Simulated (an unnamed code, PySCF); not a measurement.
Energy difference R1 + R2 → P1, each structure at its B3LYP-D3(BJ)/def2-TZVP stationary point, reached from a drawn start (curvature not checked).
P1, C6H10 (SMILES C=C.C=CC=C) (charge 0, multiplicity 1):
```xyz
16

C     -1.36389     0.45614    -1.10778
C     -0.64984     1.49678    -0.68151
C      0.81033     1.54442    -0.58234
C      1.66323     0.91063    -1.38595
C     -0.82657    -1.67634     1.86925
C      0.42333    -1.75444     1.43631
H     -0.89647    -0.47864    -1.39087
H     -2.44312     0.50229    -1.16762
H     -1.17449     2.38851    -0.35062
H      1.20961     2.17066     0.21041
H      1.31959     0.31635    -2.22390
H      2.73262     0.97950    -1.23738
H     -1.23516    -2.39795     2.56689
H     -1.48753    -0.88423     1.54003
H      1.08925    -2.54474     1.76271
H      0.82912    -1.02912     0.74226
```
R1: C4H6 (SMILES C=CC=C), charge 0, multiplicity 1.
R2, C2H4 (SMILES C=C) (charge 0, multiplicity 1):
```xyz
6

C     -0.66113    -0.03925    -0.00467
C      0.66113     0.03925     0.00467
H     -1.28478     0.83545     0.13534
H     -1.17489    -0.98147    -0.15270
H      1.28478    -0.83545    -0.13534
H      1.17489     0.98147     0.15270
```

P less R. No zero-point or thermal terms. One arrangement of each flexible species, with no search for the lowest. No counterpoise correction.

Cores are frozen in the correlated methods.

Codes used: unnamed code; PySCF for the D3/D4 terms. Each number belongs to the level named beside it.

Task: One of these levels gives -0.1 kJ/mol for the reaction energy. Which one is it?
(A) revPBE-D4/def2-TZVPPD
(B) CCSD(T)/aug-cc-pVDZ
(C) HF/aug-cc-pVDZ
(D) B2PLYP/def2-TZVPPD

Result: B, CCSD(T)/aug-cc-pVDZ. The others give 16.8 (HF/aug-cc-pVDZ), 5.8 (revPBE-D4/def2-TZVPPD), 11.2 (B2PLYP/def2-TZVPPD)
